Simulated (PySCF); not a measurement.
These are PySCF 2.14.0 with TPSSh-D3(BJ)/def2-TZVP // TPSS-D3(BJ)/def2-SVP values and carry that method's errors. All species are isolated molecules in the gas phase. One relaxed conformer stands for a flexible species; it need not be the lowest. 

Reference species: [Ti(NH2)4] (neutral, multiplicity 1).

```yaml
charge on the central atom (Mulliken): 1.58 e
charge on the central atom (meta-Löwdin): 1.22 e
HOMO–LUMO gap: 4.76 eV
```

Changed species: [Ti(NH2)(CH3)3] (3 of 4 NH2 replaced by CH3; the reference has 0 of 4 NH2 replaced by CH3).

**Question.** What does the change do to the charge on the central atom (Mulliken), charge on the central atom (meta-Löwdin) and HOMO–LUMO gap?

**Answer.** the charge on the central atom (Mulliken) drops by 0.33 e, to 1.25 e; the charge on the central atom (meta-Löwdin) rises by 0.05 e, to 1.27 e; the HOMO–LUMO gap falls by 0.22 eV, to 4.54 eV.
